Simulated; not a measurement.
fac-Gd(moe)3 (C9H21GdO6), 37 atoms. Hardware: 4 threads of AMD EPYC 7R13 on a shared host and a share (37 GiB) of an NVIDIA H100 80GB HBM3.

In the def2 sets Gd takes a core potential; there is no spin–orbit coupling. Correlated methods freeze 19 core orbitals; core or outer-core shells of Gd are correlated, in sets that lack core-valence functions. Single mean-field runs in def2-TZVP are fitted with def2-universal-jkfit.

Question: How many basis functions does each of these runs have, and roughly what does it cost? MP2/def2-TZVP, charge 0 octet, energy, from earlier orbitals; PBE-D4/def2-SVP, charge 0 octet, relaxation, 10 steps; r2SCAN-D4/def2-TZVP, charge 0 octet, energy, from earlier orbitals; PBE0-D4/def2-SVP, charge 0 octet, energy, from earlier orbitals; PBE0-D4/def2-TZVP, charge 0 octet, energy, from earlier orbitals; PBE-D4/def2-SVP, charge 0 octet, energy, from earlier orbitals; PBE-D4/def2-TZVP, charge 0 octet, energy and forces, from earlier orbitals; ωB97M-V/def2-TZVP, charge 0 octet, energy, from earlier orbitals.

Answer: Other jobs shared the machine, so times can vary by a factor of up to 3.

```
                                                                       run  functions  fitting or Cholesky vectors  wall time  peak host memory (GiB)
            PBE-D4/def2-SVP, charge 0 octet, energy, from earlier orbitals        392                         4207      4.9 s                     1.2
           PBE0-D4/def2-SVP, charge 0 octet, energy, from earlier orbitals        392                         3926        7 s                     1.1
        r2SCAN-D4/def2-TZVP, charge 0 octet, energy, from earlier orbitals        683                         1953        8 s                     1.4
          PBE0-D4/def2-TZVP, charge 0 octet, energy, from earlier orbitals        683                         1953        8 s                     1.2
PBE-D4/def2-TZVP, charge 0 octet, energy and forces, from earlier orbitals        683                         1953      8.5 s                     1.2
              MP2/def2-TZVP, charge 0 octet, energy, from earlier orbitals        683                         4851       10 s                     1.4
          ωB97M-V/def2-TZVP, charge 0 octet, energy, from earlier orbitals        683                         1953       12 s                     1.9
                     PBE-D4/def2-SVP, charge 0 octet, relaxation, 10 steps        392                         4207       38 s                     1.1
```
